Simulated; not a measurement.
Input:

```yaml
crystal:
  periodic: [false, false, false]
  atoms:
    - { symbol: Si, position_ang: [-0.4968, 0.3312, 1.385] }
    - { symbol: C, position_ang: [0.7055, 0.1566, -0.4193] }
    - { symbol: C, position_ang: [0.1139, -0.9946, -1.2197] }
    - { symbol: H, position_ang: [0.0876, 1.2746, 2.3204] }
    - { symbol: H, position_ang: [-1.9086, 0.0878, 1.1472] }
    - { symbol: H, position_ang: [-0.0282, -0.9817, 1.901] }
    - { symbol: H, position_ang: [-0.1347, 1.2416, -0.1731] }
    - { symbol: F, position_ang: [-0.8998, 2.0049, 0.3596] }
    - { symbol: H, position_ang: [1.0774, 0.9121, -1.1314] }
    - { symbol: H, position_ang: [1.6027, -0.1623, 0.106] }
    - { symbol: H, position_ang: [-0.1549, -1.8226, -0.5677] }
    - { symbol: H, position_ang: [-0.7848, -0.6781, -1.7461] }
    - { symbol: H, position_ang: [0.8208, -1.3694, -1.9618] }
basis:
  gaussian: { orbitals: "6-31G*" }
hamiltonian:
  xc: pbe0
relax:
  f_tol: 0.15
  max_steps: 25
  restrain:
    - { distance: [0, 7], at: 2.98, k: 30.0 }
    - { distance: [6, 1], at: 2.37, k: 30.0 }
    - { distance: [0, 1], at: 1.87, k: 30.0 }
    - { distance: [6, 7], at: 0.88, k: 30.0 }
```

Launched with:

```bash
$ dft run input.yaml --threads 2 --pin off --max-ram 3072MiB --backend cpu --events-out ev --progress --plain --runs-dir out
```

Hardware: 2 threads of Intel(R) Xeon(R) 6975P-C (Granite Rapids) (shared host).

Task: Roughly how long does this run take, and how much memory?

Result: 24 s, with a peak of 0.19 GiB, for 20 ionic steps.
